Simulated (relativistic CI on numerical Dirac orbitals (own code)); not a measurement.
Calculated at this level of theory: Dirac-Coulomb-Breit CI, KLI orbitals optimised for each configuration, model QED, unscaled Slater integrals (own radial code, finite nucleus).

The strongest absorption lines from the ground level of an ion, among the configurations computed and to levels below about 2960 eV (vacuum wavelength in nm, gf): 0.67438 (0.00049), 0.68607 (0.00091), 1.0135 (0.61).

Q: Which ion is it?
A. Lv94+
B. Fm78+
C. Lv96+
D. Hs86+

A: A. Lv94+ has 22 electrons and the ground level 3s²3p⁶3d⁴ ³P0; the strongest line goes to 3s²3p⁵3d⁵ ³D°1. The pattern of lines fixes the number of electrons, and along that sequence the line energies rise steadily with the charge (about as its square where n changes within one kind of shell, about linearly where n is kept but much faster in heavy ions where fine structure, which grows about as Z⁴, sets the gap, and irregularly where shells cross), which fixes Z. Configurations outside the model, such as inner-shell arrays, can give stronger lines. At this charge energies of transitions that change n are usually good to better than 1 %, and those within a shell (Δn = 0) to a few per cent.

LS names give the leading component of a level, which can be under half, so a name can repeat, a term be missing and a line seem to break the LS rules.

Cost: the calculation behind this needed 1.3 s (wall time) on one thread (processor not recorded).
